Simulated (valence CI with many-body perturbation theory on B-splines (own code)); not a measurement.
## Cn C: key properties

Calculated by configuration interaction combined with many-body perturbation theory (CI+MBPT): three valence electrons over a frozen Dirac-Fock core [Ne], a basis of 9 s, 9 p, 8 d, 6 f, 3 g, 1 h functions for each j, with the one-electron correlation potential Σ1 (screened to all orders), the two-electron term Σ2, the three-electron term Σ3, Breit, model QED; selected single and double excitations, second order for the rest, scaled by the run's own slope (own B-spline code, finite nucleus).

The last digits are not significant, and no measured levels were compared; by estimate large intervals hold to a few tenths of a per cent, small ones and those within an open d or f shell to about a per cent. The start configuration was taken from a lighter ion of the sequence.

Levels are named by their leading jj configuration (3d3/2^4 stands for four electrons in 3d with j = 3/2), which in mixed levels can hold well under half, so a name can repeat and another be missing.

Rates and lifetimes use the calculated energies. Strong lines usually hold to 10 to 20 %, long lifetimes can be off by a factor of two.

(1) What is the ground level?

(2) Among levels below 518.62 Ry, which E1 lines absorb most strongly from the ground level?

(3) What are the static dipole polarisabilities of the lowest levels?

(4) Where does the other parity begin?

(5) What is the ionisation energy?

## Answers

(1) (3s^2 3p1/2) J=1/2, composition 100 % 3s2.3p 2P°, g = 0.612.

(2) to (3s^2 3d3/2) J=3/2 at 0.3606 nm, f = 1.12; to (3s 3p1/2 3p3/2) J=1/2 at 0.3667 nm, f = 0.400; to (3s 3p1/2 3p3/2) J=3/2 at 0.3697 nm, f = 0.101.

(3) (3s^2 3p1/2) J=1/2 0.000268 bohr³, of which the core gives 6.23e-06.

(4) At (3s 3p1/2^2) J=1/2, 24.08 Ry.

(5) 19601 eV.

The calculation behind this took 14 s on one thread of Arm Neoverse V2. The host was shared with other jobs, which can slow a run.
